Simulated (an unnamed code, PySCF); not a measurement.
System: BH, net charge 0, singlet state. 
Geometry from a B3LYP-D3(BJ)/def2-TZVP (unnamed code) optimisation:
```xyz
2

B      0.0000     0.0000    -0.2055
H      0.0000     0.0000     1.0276
```
Charge 0, spin multiplicity 1.

Dipole moments at this geometry, in debye (magnitudes).

```json
[
 {"level": "M06-L/def2-TZVPD", "program": "PySCF", "dipole (D)": "1.48"},
 {"level": "B3LYP/def2-TZVPD", "program": "PySCF", "dipole (D)": "1.57"},
 {"level": "M06-2X/def2-TZVPD", "program": "PySCF", "dipole (D)": "1.57"},
 {"level": "MN15/def2-TZVPD", "program": "PySCF", "dipole (D)": "(withheld)"},
 {"level": "CAM-B3LYP/def2-TZVPD", "program": "unnamed code", "dipole (D)": "1.62"},
 {"level": "CCSD(T)/aug-cc-pVDZ", "program": "unnamed code", "dipole (D)": "(withheld)"}
]
```

Q: Some entries are withheld; supply them.

A: 
- MN15/def2-TZVPD, dipole (D): 1.51
- CCSD(T)/aug-cc-pVDZ, dipole (D): 1.34
